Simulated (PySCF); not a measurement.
B(H)2(Cl)(HNMe2) (C₂H₉BClN), SMILES BCl.CNC (of its parts, which are bonded in the computed structure), neutral, multiplicity 1.

Coordinates come from a B3LYP-D3(BJ)/def2-SVP optimisation. The structure was generated by enumeration; whether it is a known compound was not checked.

Two levels are set side by side: PBE/def2-TZVP (PySCF) and B3LYP/def2-TZVP (PySCF). Same geometry, gas phase. Differences are taken from unrounded values.

```tsv
quantity	PBE
orbital gap (eV)	5.26
highest occupied level (eV)	-5.78
lowest empty level (eV)	-0.53
dipole moment (D)	5.91
mean polarisability (bohr³)	64.4
```

Task: These are the PBE values. What does B3LYP give? (An estimate is asked for; the answer gives what the named calculation found.)

Result: 
```csv
quantity,B3LYP,PBE minus B3LYP
orbital gap (eV),6.87,-1.62
highest occupied level (eV),-6.89,1.11
lowest empty level (eV),-0.02,-0.51
dipole moment (D),6.04,-0.14
mean polarisability (bohr³),62.5,1.9
```

Without exact exchange PBE keeps part of each electron's self-repulsion, which lifts occupied levels and narrows the gap. Loosely held outer electrons make PBE densities more polarisable. Differences between two approximate levels are no errors against the true value.

Rough cost on one machine, each run with all the roots and properties that it gave: B3LYP against PBE within a factor of 2.
